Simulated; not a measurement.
The uranium ion U82+, 10 electrons, occupied as [Ne]. All-electron calculation, scalar-relativistic Kohn-Sham, BLYP, spin-unpolarised, spherical densities, finite nucleus; Fermi nuclear charge, rms radius 5.8571 fm. Program: a radial shooting solver on a logarithmic mesh with Libxc functionals.

Unscreened Slater integrals over Kohn-Sham orbitals (hartree). Empty in this configuration: 3s.

| integral | value |
|---|---|
| F0(2p,2p) | 17.381 |
| F2(2p,2p) | 8.1757 |
| F0(2p,2s) | 16.527 |
| G1(2p,2s) | 9.6123 |
| F0(2p,1s) | 23.812 |
| G1(2p,1s) | 4.5006 |
| F0(2p,3s) | 8.5189 |
| G1(2p,3s) | 0.91999 |
| F0(2s,2s) | 16.027 |
| F0(2s,1s) | 22.955 |
| G0(2s,1s) | 2.4935 |
| F0(2s,3s) | 8.4191 |
| G0(2s,3s) | 0.75045 |
| F0(1s,1s) | 70.415 |
| F0(1s,3s) | 10.029 |
| G0(1s,3s) | 0.57935 |
| F0(3s,3s) | 6.5303 |

Timing: the run behind this took 8.2 s of wall time on one thread (processor not recorded).
